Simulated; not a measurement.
All-electron atom: Lr12+ in [Xe] 4f14 5d10 5f8 6s1 6p4 (not the ground configuration). All-electron calculation, scalar-relativistic Kohn-Sham, PBE, spin-polarised, spherical densities, finite nucleus; open shells are filled with parallel spins first (spin-orbit coupling, left out, can overturn this in heavy ions); Fermi nuclear charge, rms radius 5.95 fm (estimated from 0.836 A^(1/3) + 0.57 fm). Program: a radial shooting solver on a logarithmic mesh with Libxc functionals.

X-ray form factor f0, the Fourier transform of the density (f0(0) = 91):

| sin(theta)/lambda (1/angstrom) | f0 (electrons) |
|---|---|
| 0.05 | 90.525 |
| 0.1 | 89.138 |
| 0.15 | 86.943 |
| 0.2 | 84.094 |
| 0.25 | 80.775 |
| 0.3 | 77.172 |
| 0.4 | 69.765 |
| 0.5 | 62.834 |
| 0.6 | 56.794 |
| 0.8 | 47.352 |
| 1 | 40.490 |
| 1.25 | 34.112 |
| 1.5 | 29.110 |
| 2 | 21.373 |

Run time: the run behind this needed 0.4 s (wall time) on one thread (processor not recorded).
